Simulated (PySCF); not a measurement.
# B(NH3)Me3: computed shieldings and shifts

B(NH3)Me3, C3H12BN, point group C3.

Geometry (Å), atoms numbered from 1 in this order:
```xyz
17

B    -0.0017    0.0015   -0.0968
N    -0.0002   -0.0222    1.5731
H    -0.9544    0.0013    1.9362
H     0.5011    0.7852    1.9464
H     0.4520   -0.8679    1.9233
C     1.5668    0.0144   -0.5067
H     1.6652    0.0270   -1.6051
H     2.1210   -0.8781   -0.1599
H     2.1124    0.9046   -0.1405
C    -0.7928    1.3622   -0.4857
H    -0.8352    1.4676   -1.5827
H    -0.3054    2.2810   -0.1086
H    -1.8425    1.3787   -0.1363
C    -0.7797   -1.3551   -0.5246
H    -1.8265   -1.3954   -0.1692
H    -0.2792   -2.2790   -0.1788
H    -0.8293   -1.4264   -1.6241
```

GIAO calculations in PySCF 2.14 on the PBE0-D3(BJ)/def2-SVP structure: isolated species, non-relativistic, equivalent atoms averaged; basis pcSseg-1.

**Question.** Give the isotropic shieldings (ppm) with KT2, PBE0.

**Answer.** 
```
                           atoms                         environment    KT2   PBE0
                              N2           nitrogen bonded to B, 3 H  196.2  199.6
                      C6/C10/C14             carbon bonded to B, 3 H  173.3  173.7
                              B1              boron bonded to 3 C, N  111.2  112.7
                        H3/H4/H5  hydrogen on a nitrogen bonded to B  29.15  29.23
H7/H8/H9/H11/H12/H13/H15/H16/H17    hydrogen on a carbon bonded to B  31.48  31.56
              HOMO–LUMO gap (eV)                                   –   5.48   7.66
```

**Question.** And the chemical shifts, against references computed in the same way?

**Answer.** 
| atoms | nucleus, reference | KT2 | PBE0 |
| --- | --- | --- | --- |
| N2 | ¹⁵N, NH3 | 68.1 | 66.1 |
| C6/C10/C14 | ¹³C, TMS | 9.9 | 10.7 |
| B1 | ¹¹B, BF3·OEt2 | -11.3 | -12.0 |
| H3/H4/H5 | ¹H, TMS | 2.03 | 2.04 |
| H7/H8/H9/H11/H12/H13/H15/H16/H17 | ¹H, TMS | -0.30 | -0.29 |

**Question.** Which part of the shielding of N2 depends on the functional?

**Answer.** Diamagnetic: KT2 316, PBE0 317 ppm; paramagnetic: KT2 -120, PBE0 -117 ppm. The diamagnetic part, set mainly by inner electrons, hardly moves; the paramagnetic part goes with low-lying magnetically allowed excitations and carries the spread.

**Question.** What couplings does B3LYP/pcJ-1 (spin–dipole term only in couplings to heteroatoms) give?

**Answer.** ¹J(C6,H7) = 119.8, ¹J(N2,H3) = -70.8, ¹J(B1,C6) = 50.7, ²J(H7,H8) = -14.3, ²J(H3,H4) = -11.6, ²J(B1,H7) = -4.2, ²J(C6,C10) = 3.7, ²J(N2,C6) = -2.9, ³J(C6,H11) = 4.0, ³J(N2,H7) = -3.3, ³J(H3,C6) = 3.1 Hz (averaged over equivalent pairs; isotopes ¹³C, ¹H, ¹⁵N, ¹¹B).

Experimental scales use liquid or dissolved standards, which lie at an offset from isolated NH3 (liquid NH3: subtract about 20 ppm).

Wall-clock times with 17 atoms in the input: PBE0/pcSseg-1 NMR shielding, 54 s; KT2/pcSseg-1 NMR shielding, 59 s; B3LYP/pcJ-1 indirect spin-spin coupling, 1.9 min. They ran on one thread of Intel Xeon at 2.5 GHz. Each time covers all that its run computed. The hosts were shared, so the times are rough.
